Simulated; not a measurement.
Computed order of ionisation of moscovium. At each step one electron was removed from each of the four highest sub-shells of the ion before, moves of one valence electron (up to charge 6) and the configuration listed by NIST were tried, and the lowest configuration was kept. All-electron calculation, Dirac Kohn-Sham, BLYP, spin-unpolarised, spherical densities, finite nucleus; Fermi nuclear charge, rms radius of each element as measured or else 0.836 A^(1/3) + 0.57 fm. Program: a radial shooting solver on a logarithmic mesh with Libxc functionals. Sub-shells are occupied by j as written (lower j first in brackets).

| species | lowest configuration found | margin to the next tried (eV) | IE (eV) |
|---|---|---|---|
| Mc28+ | [Hg] 5f(5/2: 6, 7/2: 1) | 10.420 | 784.95 |
| Mc29+ | [Hg] 5f(5/2: 6, 7/2: 0) | 10.661 | 834.13 |
| Mc30+ | [Hg] 5f(5/2: 5, 7/2: 0) | 2.542 | 870.32 |
| Mc31+ | [Xe] 4f14 5d10 5f(5/2: 5, 7/2: 0) 6s1 | 3.097 | 900.80 |
| Mc32+ | [Xe] 4f14 5d10 5f(5/2: 5, 7/2: 0) | 6.650 | 941.76 |
| Mc33+ | [Xe] 4f14 5d10 5f(5/2: 4, 7/2: 0) | 212.42 | 982.32 |
| Mc34+ | [Xe] 4f14 5d10 5f(5/2: 3, 7/2: 0) | 213.10 | 1023.4 |
| Mc35+ | [Xe] 4f14 5d10 5f(5/2: 2, 7/2: 0) | 213.73 | 1065.0 |
| Mc36+ | [Xe] 4f14 5d10 5f(5/2: 1, 7/2: 0) | 214.32 | 1107.0 |
| Mc37+ | [Xe] 4f14 5d10 | 214.87 | 1365.0 |
| Mc38+ | [Xe] 4f14 5d(3/2: 4, 5/2: 5) | 45.634 | 1409.0 |
| Mc39+ | [Xe] 4f14 5d(3/2: 4, 5/2: 4) | 46.300 | 1453.4 |

Spin polarisation and multiplet splitting are left out, so open shells lie too high by an amount that depends on their filling.

Run times: 13 timed runs behind this took 0.1 to 0.14 s of wall time each (median 0.12 s), on one thread (processor not recorded).
